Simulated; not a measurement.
Results of a calculation; reference values are marked as such.
All-electron atom: B3+ in 1s1 2p1 (not the ground configuration).

Code: a radial shooting solver on a logarithmic mesh with Libxc functionals. Model: Dirac Kohn-Sham, Wu-Cohen GGA, spin-unpolarised, spherical densities, point nucleus; open shells fill j = l - 1/2 first.

Energy parts (eV):
| part | energy |
|---|---|
| total | -386.612 |
| kinetic | 386.057 |
| electron-nucleus | -808.513 |
| Hartree | 79.094 |
| exchange-correlation | -43.250 |

Orbitals (lengths in bohr, moments of r in powers of bohr):
| orbital | occ. | eigenvalue (eV) | <r^4> | <1/r> | <r^2> | small-component weight |
|---|---|---|---|---|---|---|
| 1s1/2 | 1 | -273.1123 | 0.04187 | 4.911 | 0.1276 | 3.21e-04 |
| 2p1/2 | 1 | -46.5796 | 6.430 | 1.032 | 1.828 | 5.67e-05 |
| 2p3/2 | 0 | -46.5639 | 6.438 | 1.031 | 1.829 | 5.67e-05 |

The highest occupied level is 2p1/2 at -46.580 eV. The density falls to 0.001 e/bohr^3 at r = 2.48 bohr.

Timing: the run behind this took 0.02 s (wall time) on one thread of Intel Xeon 6975P-C. The host was shared, so the time is rough.
